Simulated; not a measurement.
The same group exchange along the group O, S, Se, Te.

Gas-phase electronic energies from the program, PBE0-D4/def2-TZVP geometries. CCSD(T)/CBS adds triple-zeta CCSD(T) − MP2 to the extrapolated MP2 energy (def2 sets, frozen cores). This one scheme is used for every species. Functionals use def2-TZVPP. Elements past krypton have def2 core potentials. For Se, Te outer-core shells are correlated without core-valence functions, which leaves a few kJ/mol of doubt a bond. Scalar relativity is left out up to krypton. Each species was taken in one conformer, which may not be the lowest.

```json
{"reaction": "`OC(F)[SiH3]` + BH₃ → `BO` + `FC[SiH3]`", "ωB97M-V (kcal/mol)": "-48.1", "CCSD(T)/CBS(def2) (kcal/mol)": "-48.5"}
{"reaction": "`FC([SiH3])S` + BH₃ → `BS` + `FC[SiH3]`", "ωB97M-V (kcal/mol)": "-33.7", "CCSD(T)/CBS(def2) (kcal/mol)": "-33.7"}
{"reaction": "`FC([SiH3])[SeH]` + BH₃ → `B[SeH]` + `FC[SiH3]`", "ωB97M-V (kcal/mol)": "-31.4", "CCSD(T)/CBS(def2) (kcal/mol)": "-31.8"}
{"reaction": "`FC([SiH3])[TeH]` + BH₃ → `B[TeH]` + `FC[SiH3]`", "ωB97M-V (kcal/mol)": "-27.5", "CCSD(T)/CBS(def2) (kcal/mol)": "-27.4"}
```

Largest T1 diagnostic: 0.015, for `B[TeH]`.

Wall-clock times of runs on species here (4 to 9 atoms): PBE0-D4/def2-TZVPP single point (10 runs), 0.45 to 3.7 s each; PBE0-D4/def2-TZVP vibrational analysis (9 runs), 3.5 s to 2.8 min each. They ran on 2 to 4 threads of various AMD EPYC and Arm Neoverse processors (where recorded). Some hosts were shared, and the program was a development build.
